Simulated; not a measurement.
# Nudged elastic band run: F2H2SSn

Input:

```yaml
crystal:
  periodic: [false, false, false]
  atoms:
    - { symbol: F, position_ang: [0.00157, -1.930476, 0.71299] }
    - { symbol: Sn, position_ang: [0.535325, -0.177648, 0.109717] }
    - { symbol: F, position_ang: [0.538016, -0.414843, -1.804218] }
    - { symbol: S, position_ang: [-1.168915, 1.409953, 0.61402] }
    - { symbol: H, position_ang: [2.103825, 0.14166, 0.6779] }
    - { symbol: H, position_ang: [-1.96782, 0.907253, -0.356509] }
basis:
  gaussian: { orbitals: def2-SVP }
hamiltonian:
  xc: pbe0
  dispersion: d4
neb:
  order_check: false
  images: 5
  f_tol: 0.05
  max_iterations: 10
  initial_path: idpp
  final_atoms:
    - { symbol: F, position_ang: [-0.10139886, -1.92745925, 0.58219311] }
    - { symbol: Sn, position_ang: [0.44979553, -0.22007306, -0.12718496] }
    - { symbol: F, position_ang: [1.0225636, -0.61491354, -1.92183257] }
    - { symbol: S, position_ang: [-1.46712707, 1.18529613, -0.35453939] }
    - { symbol: H, position_ang: [1.78916013, 0.29305892, 0.78908334] }
    - { symbol: H, position_ang: [-1.65099234, 1.21998979, 0.98618047] }
```

Run as:

```bash
$ dft run input.yaml --threads 1 --pin off --max-ram 2048MiB --backend cpu --events-out ev --progress --plain --runs-dir out
```

Output, in part (warnings, iteration lines, the closing report on the highest movable image, with atoms numbered from 0):

```
NEB end point (image 0): max|allowed force component| = 1.363e-2 eV/Å (the criterion of neb.relax_end_points is 1.000e-2)
NEB end point (image 6): max|allowed force component| = 7.897e-3 eV/Å (the criterion of neb.relax_end_points is 1.000e-2)
NEB iter   1: max|band force component| = 1.006e0 eV/Å  barrier→ = 0.1247 eV  barrier← = 0.0795 eV  Δτ_max = 0.2000 Å  (181 SCF iters)
NEB iter   2: max|band force component| = 2.023e-1 eV/Å  barrier→ = 0.0444 eV  barrier← = -0.0007 eV  CI = image 5  Δτ_max = 0.1021 Å  (150 SCF iters)
NEB iter   3: max|band force component| = 3.362e-1 eV/Å  barrier→ = 0.0465 eV  barrier← = 0.0013 eV  CI = image 5  Δτ_max = 0.0520 Å  (151 SCF iters)
NEB iter   4: max|band force component| = 6.077e-2 eV/Å  barrier→ = 0.0435 eV  barrier← = -0.0017 eV  CI = image 5  Δτ_max = 0.0288 Å  (155 SCF iters)
NEB iter   5: max|band force component| = 2.480e-2 eV/Å  barrier→ = 0.0437 eV  barrier← = -0.0014 eV  CI = image 5  Δτ_max = 0.0000 Å  (284 SCF iters)
Total energy: -22118.44294261 eV, -812.8377857220 hartree
Atom 0 at    -0.230875    -1.947175     0.099577 Å, force     0.000354     0.001422     0.001360 eV/Å
Atom 1 at     0.481281    -0.169042    -0.133754 Å, force     0.002094    -0.000533     0.003663 eV/Å
Atom 2 at     1.159430    -0.129876    -1.935332 Å, force    -0.001931    -0.001450    -0.004067 eV/Å
Atom 3 at    -1.348570     1.365469    -0.083202 Å, force     0.003565     0.000857     0.009456 eV/Å
Atom 4 at     1.793175    -0.009494     0.938209 Å, force     0.001643     0.000615    -0.001174 eV/Å
Atom 5 at    -1.812440     0.826017     1.068402 Å, force    -0.005723    -0.000911    -0.009239 eV/Å
Dipole moment:     0.059192     0.337764     0.623841 e Å
```

It converged. The highest image is an end point: on this band no image between the ends rises above it.

Final band (atoms are numbered from 1 in the order of the input):

```csv
image,path coordinate (Å),energy (eV),dihedral F3–Sn2–S4–H6 (°)
0,0.00,0.000,37
1,0.44,0.000,61
2,0.88,0.001,85
3,1.32,0.010,111
4,1.76,0.031,137
5,2.21,0.044,163
6,2.47,0.045,177
```

Run time: 110 s on 1 CPU thread of a shared host.
